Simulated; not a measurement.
`F[CH2][ZnH]` and `[CH3][Zn][CH2]F` differ in one atom or group.

PBE0-D4/def2-TZVP geometries, multiplicity 1. Each molecule was computed in one conformer, which needn't be the lowest.

Scalar relativity is left out up to krypton.

```json
{"property": "HOMO energy (PBE0/def2-TZVPP) / eV", "`F[CH2][ZnH]`": "-7.39"}
{"property": "HOMO energy (ωB97M-V/def2-TZVPP) / eV", "`F[CH2][ZnH]`": "-9.63"}
{"property": "LUMO energy (B3LYP/def2-TZVPP) / eV", "`F[CH2][ZnH]`": "-1.07"}
{"property": "HOMO–LUMO gap (PBE0/def2-TZVPP) / eV", "`F[CH2][ZnH]`": "6.62"}
{"property": "HOMO–LUMO gap (ωB97M-V/def2-TZVPP) / eV", "`F[CH2][ZnH]`": "10.25"}
{"property": "HOMO–LUMO gap (B3LYP/def2-TZVPP) / eV", "`F[CH2][ZnH]`": "6.14"}
```

(1) What does the change do to each property? (Estimate.)

Answers

(1) The program gave:
```tsv
property	`[CH3][Zn][CH2]F`	shift
HOMO energy (PBE0/def2-TZVPP) / eV	-7.09	0.30
HOMO energy (ωB97M-V/def2-TZVPP) / eV	-9.32	0.31
LUMO energy (B3LYP/def2-TZVPP) / eV	-0.68	0.39
HOMO–LUMO gap (PBE0/def2-TZVPP) / eV	6.71	0.09
HOMO–LUMO gap (ωB97M-V/def2-TZVPP) / eV	10.28	0.03
HOMO–LUMO gap (B3LYP/def2-TZVPP) / eV	6.21	0.07
```

With PBE0 the HOMO rises by 0.30 eV and the LUMO rises by 0.39 eV, so the gap widens by about 0.09 eV. PBE moves the HOMO by 0.26 eV and ωB97M-V by 0.31 eV.

B3LYP here is the variant with VWN-RPA as its local correlation; programs differ in this.

Positive LUMOs are unbound, so they and the gaps depend on the basis.

Wall-clock times of runs on species here (6 to 9 atoms): PBE0-D4/def2-TZVPP single point (2 runs), 1.7 to 3 s each on 2 to 4 threads; B97M-V/def2-TZVPP single point, 8.5 s on 2 threads; PBE0-D4/def2-TZVP relaxation (2 runs), 12 to 21 s each on 2 to 4 threads; PBE0-D4/def2-TZVP vibrational analysis, 54 s on 2 threads. They ran on Intel Xeon 6975P-C or Intel Xeon Platinum 8175M. The hosts were shared, so the times are rough. The program was a development build.
